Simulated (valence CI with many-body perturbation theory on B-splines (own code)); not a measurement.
## Ac24+: one-electron terms

Level of theory: configuration interaction combined with many-body perturbation theory (CI+MBPT): five valence electrons over a frozen Dirac-Fock core [Kr] 4d10 4f14, a basis of 9 s, 9 p, 8 d, 6 f, 3 g, 1 h functions for each j, with the one-electron correlation potential Σ1, the two-electron term Σ2, the three-electron term Σ3, Breit, model QED; selected CI, second order for the rest (own B-spline code, finite nucleus).

No measured spectrum was set against this ion. As an estimate, levels hold to about 250 cm⁻¹ or 0.2 % of their energy and the worst to 1 %, as in measured heavy ions of charge 2 to 7; those with d or f electrons hold less well. The list stops below the first excitations out of the core.

These are the spectroscopic orbitals of the CI (the correlating ones are not listed), shaped by the core and the other valence electrons. h is the expectation value of the core's Dirac-Fock operator, without the valence repulsion; Σ1 is computed up to l = 3 at one energy for each symmetry, that of its lowest orbital but kept below the first core excitation, so for empty shells it is not the orbital's own correlation shift; Breit and QED include the response of the core.

```
Orbital  h (hartree)  Σ1 (cm⁻¹)  Breit (cm⁻¹)  QED (cm⁻¹)  ⟨r⟩ (bohr)
  5s1/2      -34.016     -24140          6243        5214      0.6732
  6s1/2      -20.295      -7667          2672        2229       1.140
  7s1/2      -13.539      -3547          1368        1158       1.729
  8s1/2      -9.6888      -1985           809         686       2.434
  5p1/2      -31.727     -23525          9467         492      0.6924
  6p1/2       -19.17      -7511          4045         208       1.182
  7p1/2       -12.91      -3576          2121         111       1.788
  8p1/2      -9.3014      -2031          1274        66.9       2.511
  5p3/2      -29.579     -18424          4745         770      0.7470
  6p3/2      -18.173      -6308          2107         341       1.251
  7p3/2      -12.359      -3094          1287         185       1.871
  8p3/2      -8.9638      -1787           782         113       2.608
  5d3/2      -25.976     -14978          3250        -208      0.7923
  6d3/2      -16.364      -5546          1506       -95.3       1.336
  7d3/2      -11.326      -2877           852       -53.7       1.989
  5d5/2      -25.572     -14019          2038       -25.2      0.8075
  6d5/2      -16.167      -5281           946       -11.5       1.354
  7d5/2      -11.214      -2754           548        -6.4       2.010
  5f5/2      -21.194     -10150           692        -152      0.8890
  6f5/2       -13.98      -4496           379       -79.3       1.482
  5f7/2      -21.095      -9879           192       -92.1      0.8946
  6f7/2      -13.928      -4385           103       -48.4       1.488
  5g7/2      -17.264                     75.5       -12.6      0.9826
  5g9/2       -17.26                    -53.5        -3.1      0.9831
```

Among the shells of the start configuration 5s2 5p3, Σ1 is largest in size for 5s1/2, where it is 0.32 % of h.

Lowest root of each symmetry, sizes in configuration state functions:

```
  J  Parity  Roots  Reference  Variational  Second order  Change by selected CI (cm⁻¹)  Change by second order (cm⁻¹)
1/2    even      2         56        22918        437970                         -9949                            -32
3/2    even      3         93        35211        729343                        -12015                            -26
5/2    even      3        103        39990       1023284                        -10504                            -38
1/2     odd      1         30        10495        273457                        -10967                            -28
3/2     odd      3         47        20513        584571                         -9937                            -25
5/2     odd      1         44        16045        561282                         -9927                            -42
```

Time and hardware: the run behind this took 1.9 min of wall time on one thread of Arm Neoverse V2. The host was shared with other jobs.
